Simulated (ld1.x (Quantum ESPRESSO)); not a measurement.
**LDA (PZ) ultrasoft dataset for radium, fully relativistic all-electron reference.**

Ra, ultrasoft, made with ld1.x (Quantum ESPRESSO) 7.5 (LDA (PZ), fully relativistic). Core [Xe] 4f14 5d10, reference 6s2 6p6 6d0 7s1.5 7p0 (charge +0.5). Waves: 6s (bound): rcut 2.70, rcutus 3.20 bohr; 7s (bound): rcut 2.70, rcutus 3.20 bohr; 6p (bound): rcut 3.20, rcutus 3.75 bohr; 7p (bound, empty): rcut 3.20, rcutus 3.75 bohr; 6d (bound, empty): rcut 2.40, rcutus 3.10 bohr; 6d channel at 1.5 Ry: rcut 2.40, rcutus 3.10 bohr. Local part: all-electron potential smoothed inside 3.30 bohr (lloc = -1). Core correction: a·sin(br)/r model core, default radius (core density twice the valence density). Augmentation charge: PSQ, inside the norm-conserving radii.

Open shells are filled in proportion to 2j + 1 (rel_dist='average').

Poles of the logarithmic derivatives, all-electron (AE) and pseudo (PS). p1/2: poles at -1.7, 1.3 (AE) and -1.7, -0.5, 0.2 (PS) Ry. p3/2: poles at -1.2, 1.7 (AE) and -1.2, -0.7, 1.3 (PS) Ry. d3/2: poles at 0.1, 3.2 (AE) and 0.1, 3.0 (PS) Ry. d5/2: poles at 0.2, 3.3 (AE) and 0.2, 3.2 (PS) Ry. Test radius 4.07 bohr.

* Configuration tests: test run stopped at test 4 of 7 (negative rho)
* Lowest eigenvalue of the overlap operator: -9.49 (p1/2 channel); it is negative, so in a basis up to 400 Ry S is not positive definite and the file is unfit for use
* Density cutoff estimated by the generator: 71 Ry

The ghost test of this file was not conclusive. Its overlap operator is not positive definite in a basis up to 400 Ry (lowest eigenvalue s -0.02, p1/2 -9.49, p3/2 -1.06, d3/2 -0.17), so the file is unfit for use: the generalised eigenproblem breaks down once the basis is large enough, and its test numbers describe a broken file.

The calculation behind this took 3.2 s on one thread (processor not recorded).
